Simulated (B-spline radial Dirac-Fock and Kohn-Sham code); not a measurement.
Form factor and incoherent scattering function of Ra⁸⁰⁺

System: the Ra⁸⁰⁺ ion, configuration [He] 2s2 2p4.

Input file task.json (cfg lists n, l and occupation; rrms is the nuclear radius in fm):

```json
{"items": [{
  "Z": 88,
  "q": 80,
  "cfg": [[1, 0, 2], [2, 0, 2], [2, 1, 4]],
  "A": 226,
  "rrms": 5.7211,
  "do": ["scatter"],
  "s": [0.0, 0.05, 0.1, 0.15, 0.2, 0.25, 0.3, 0.35, 0.4, 0.45, 0.5, 0.6, 0.7, 0.8, 0.9, 1.0, 1.1, 1.2, 1.4, 1.6, 1.8, 2.0, 2.5, 3.0, 3.5, 4.0, 5.0, 6.0],
  "pz": [0, 0.1, 0.2, 0.3, 0.4, 0.5, 0.6, 0.8, 1.0, 1.2, 1.4, 1.6, 1.8, 2.0, 2.5, 3.0, 4.0, 5.0, 7.0, 10.0, 15.0, 20.0, 30.0, 40.0, 60.0, 100.0],
  "hv_scatter": [2000, 5000, 8047.8, 17479.3, 20000, 30000, 50000, 500000]
}]}
```

Launch: `python xray_run.py task.json out`

The computed values come from a B-spline atomic structure program: Dirac-Fock densities. f₀ is the Fourier transform of the spherical electron density, S the Waller-Hartree incoherent function, and s = sin θ/λ. The electron scattering factor follows from the Mott-Bethe formula f_e = 0.023934 Å⁻¹·(Z − f₀)/s².

| s (Å⁻¹) | f₀ | S | f_e (Å) |
| --- | --- | --- | --- |
| 0 | 8.000 | 0.000 | – |
| 0.05 | 8.000 | 0.001 | 765.892 |
| 0.1 | 7.998 | 0.002 | 191.476 |
| 0.15 | 7.996 | 0.005 | 85.103 |
| 0.2 | 7.993 | 0.009 | 47.872 |
| 0.25 | 7.989 | 0.014 | 30.640 |
| 0.3 | 7.985 | 0.020 | 21.279 |
| 0.35 | 7.979 | 0.027 | 15.634 |
| 0.4 | 7.973 | 0.035 | 11.971 |
| 0.45 | 7.965 | 0.045 | 9.460 |
| 0.5 | 7.957 | 0.055 | 7.663 |
| 0.6 | 7.938 | 0.079 | 5.323 |
| 0.7 | 7.916 | 0.107 | 3.912 |
| 0.8 | 7.891 | 0.140 | 2.996 |
| 0.9 | 7.862 | 0.176 | 2.368 |
| 1 | 7.831 | 0.217 | 1.919 |
| 1.1 | 7.796 | 0.261 | 1.586 |
| 1.2 | 7.758 | 0.309 | 1.334 |
| 1.4 | 7.673 | 0.416 | 0.981 |
| 1.6 | 7.577 | 0.537 | 0.752 |
| 1.8 | 7.470 | 0.670 | 0.595 |
| 2 | 7.353 | 0.814 | 0.483 |
| 2.5 | 7.022 | 1.216 | 0.310 |
| 3 | 6.647 | 1.659 | 0.216 |
| 3.5 | 6.242 | 2.125 | 0.160 |
| 4 | 5.820 | 2.594 | 0.123 |
| 5 | 4.974 | 3.487 | 0.079 |
| 6 | 4.187 | 4.262 | 0.056 |

f₀ starts at the number of electrons, 8. The sum of ⟨r²⟩ over the electrons is 0.02335 bohr². For an ion f_e diverges as s goes to zero, because of the net charge.
